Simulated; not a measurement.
These are PBE-D3(BJ)/def2-SVP run with values and carry that method's errors. All species are isolated molecules in the gas phase. One relaxed conformer stands for a flexible species; it need not be the lowest.

Reference species: cubic cage (HSiO1.5)7(allylSiO1.5) (neutral, multiplicity 1).

```json
{
 "HOMO–LUMO gap": "5.29 eV",
 "LUMO": "-0.81 eV",
 "HOMO": "-6.10 eV"
}
```

Changed species: cubic cage (HSiO1.5)7(methylSiO1.5) (Y = methyl; the reference has Y = allyl).

**Question.** Predict the effect on the HOMO–LUMO gap, LUMO and HOMO.

**Answer.** the HOMO–LUMO gap increases by 1.54 eV, to 6.83 eV; the LUMO goes up by 0.55 eV, to -0.26 eV; the HOMO falls by 0.99 eV, to -7.09 eV.
